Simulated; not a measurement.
Two isomers of C6H18HfN2O2: A = `CC(C)[NH][Hf]([OH])([OH])[NH]C(C)C`, B = `CC[N](C)[Hf]([OH])([OH])[N](C)CC`.

Calculated with an electronic-structure code (gas phase, PBE0-D4/def2-TZVP geometries, no zero-point term in ΔE). CCSD(T)/CBS is the MP2 limit (def2-TZVPP, def2-QZVPP) plus CCSD(T) − MP2 in def2-TZVPP, frozen cores. Functionals use def2-TZVPP. B3LYP here is the variant with VWN-RPA as its local correlation; programs differ in this. Elements past krypton have def2 core potentials. For Hf outer-core shells are correlated without core-valence functions, which leaves a few kJ/mol of doubt a bond. One conformer a species, not always the lowest.

**Question.** Which isomer does CCSD(T)/CBS put lower? Give the gap. (An estimate is asked.)

**Answer.** Computed: A, by 84.8 kJ/mol.

**Question.** Give E(B) − E(A) in kJ/mol with LDA (SPW92), B3LYP, CCSD(T)/def2-TZVPP, MP2/def2-TZVPP, CCSD(T)/def2-SVP, CCSD/def2-TZVPP, B3LYP-D4. (An estimate is asked.)

**Answer.** Computed: LDA (SPW92) 76.9, B3LYP 72.8, CCSD(T)/def2-TZVPP 80.3, MP2/def2-TZVPP 82.1, CCSD(T)/def2-SVP 73.7, CCSD/def2-TZVPP 81.3, B3LYP-D4 73.5. None reverses the order clearly.

Largest T1 diagnostic: 0.014.

Leaving LDA and LC-ωPBE aside and taking each functional with its dispersion term where it has one, the values, not all of them listed here, spread over 15.2 kJ/mol, from BLYP-D4 to ωB97M-V. LDA lies +4.2 kJ/mol from PBE without D4. From PBE to PBE0 (25 % exact exchange), in def2-TZVPP and without D4, E(B) − E(A) moves by +4.7 kJ/mol.

Wall times of runs on species here (29 atoms): BLYP-D4/def2-TZVPP single point (2 runs), 3.3 to 4 s each; PBE0-D4/def2-TZVPP single point (2 runs), 4.8 to 8.5 s each; CCSD(T)/def2-SVP single point (2 runs), 7.5 to 9 s each; CCSD(T)/def2-TZVPP single point (2 runs), 1.7 to 1.8 min each. They ran on one NVIDIA H100 GPU, with 11 threads of AMD EPYC 7R13. The hosts were shared, so the times are rough. The program was a development build.
